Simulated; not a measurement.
Species: Rf. Configuration: [Rn] 5f14 6d2 7s2.

Calculated with a radial shooting solver on a logarithmic mesh with Libxc functionals: Dirac Kohn-Sham, AM05, spin-unpolarised, spherical densities, finite nucleus; open shells fill j = l - 1/2 first; Fermi nuclear charge, rms radius 5.95 fm (estimated from 0.836 A^(1/3) + 0.57 fm).

Energy parts (eV):
| part | energy |
|---|---|
| total | -1052958.80 |
| kinetic | 1396305.99 |
| electron-nucleus | -2818383.62 |
| Hartree | 385121.54 |
| exchange-correlation | -16002.72 |

Orbitals (lengths in bohr, moments of r in powers of bohr; r(90%) holds 90 % of the orbital's charge):
| orbital | occ. | eigenvalue (eV) | <r^2> | r(90%) | <1/r> | small-component weight |
|---|---|---|---|---|---|---|
| 1s1/2 | 2 | -157016.2 | 0.0001816 | 0.0212 | 155.7 | 1.71e-01 |
| 2s1/2 | 2 | -30805.90 | 0.002615 | 0.0741 | 40.65 | 4.13e-02 |
| 2p1/2 | 2 | -29901.67 | 0.001737 | 0.0632 | 40.85 | 4.17e-02 |
| 2p3/2 | 4 | -22718.58 | 0.002889 | 0.0792 | 26.31 | 3.31e-02 |
| 3s1/2 | 2 | -8068.275 | 0.01707 | 0.180 | 14.52 | 1.44e-02 |
| 3p1/2 | 2 | -7638.493 | 0.01507 | 0.172 | 14.48 | 1.44e-02 |
| 3p3/2 | 4 | -5931.571 | 0.02107 | 0.202 | 10.61 | 1.19e-02 |
| 3d3/2 | 4 | -5255.458 | 0.01555 | 0.179 | 10.51 | 1.18e-02 |
| 3d5/2 | 6 | -4938.100 | 0.01710 | 0.187 | 9.847 | 1.12e-02 |
| 4s1/2 | 2 | -2196.536 | 0.07735 | 0.375 | 6.221 | 5.48e-03 |
| 4p1/2 | 2 | -1992.597 | 0.07577 | 0.374 | 6.126 | 5.40e-03 |
| 4p3/2 | 4 | -1520.910 | 0.1008 | 0.430 | 4.799 | 4.41e-03 |
| 4d3/2 | 4 | -1200.032 | 0.09719 | 0.429 | 4.631 | 4.20e-03 |
| 4d5/2 | 6 | -1118.385 | 0.1046 | 0.445 | 4.395 | 3.98e-03 |
| 4f5/2 | 6 | -695.2753 | 0.09261 | 0.433 | 4.168 | 3.63e-03 |
| 4f7/2 | 8 | -672.0679 | 0.09597 | 0.440 | 4.079 | 3.54e-03 |
| 5s1/2 | 2 | -519.6425 | 0.3095 | 0.741 | 2.849 | 1.97e-03 |
| 5p1/2 | 2 | -432.7721 | 0.3263 | 0.765 | 2.741 | 1.87e-03 |
| 5p3/2 | 4 | -305.7428 | 0.4351 | 0.884 | 2.225 | 1.48e-03 |
| 5d3/2 | 4 | -178.8149 | 0.5145 | 0.976 | 2.008 | 1.25e-03 |
| 5d5/2 | 6 | -160.2679 | 0.5579 | 1.02 | 1.910 | 1.16e-03 |
| 5f5/2 | 6 | -18.2007 | 1.045 | 1.46 | 1.426 | 6.91e-04 |
| 5f7/2 | 8 | -15.2141 | 1.122 | 1.52 | 1.382 | 6.55e-04 |
| 6s1/2 | 2 | -76.0656 | 1.465 | 1.63 | 1.191 | 4.91e-04 |
| 6p1/2 | 2 | -49.0046 | 1.791 | 1.82 | 1.067 | 4.02e-04 |
| 6p3/2 | 4 | -28.5616 | 2.692 | 2.24 | 0.8396 | 2.66e-04 |
| 6d3/2 | 2 | -2.3934 | 8.992 | 4.40 | 0.4924 | 8.79e-05 |
| 6d5/2 | 0 | -1.5406 | 11.78 | 5.08 | 0.4379 | 6.88e-05 |
| 7s1/2 | 2 | -5.5813 | 12.44 | 4.89 | 0.3810 | 5.25e-05 |
| 7p1/2 | 0 | -1.8083 | 24.06 | 6.97 | 0.2775 | 2.59e-05 |
| 7p3/2 | 0 | -0.8355 | 43.47 | 9.47 | 0.2083 | 1.44e-05 |

The highest occupied level is 6d3/2 at -2.393 eV. The electron density at the nucleus is 1.714e+07 e/bohr^3. For comparison, the ionisation energy in NIST's Atomic Spectra Database is 6.02 eV (theoretical). In exact Kohn-Sham theory the highest level is minus the ionisation energy, but local and semilocal functionals leave it too shallow, through self-interaction and a potential that decays too fast; potentials with the right tail come closer. Summed over all electrons, <r^2> = 87.19 bohr^2, which gives a Langevin (diamagnetic) susceptibility term of -69.1 x 10^-6 cm^3/mol.

Beside tabulated values, note that spin-unpolarised runs miss the spin-polarisation part of the exchange energy of open shells.

The run behind this took 0.34 s on one thread of Arm Neoverse N1. The host was shared with other jobs.
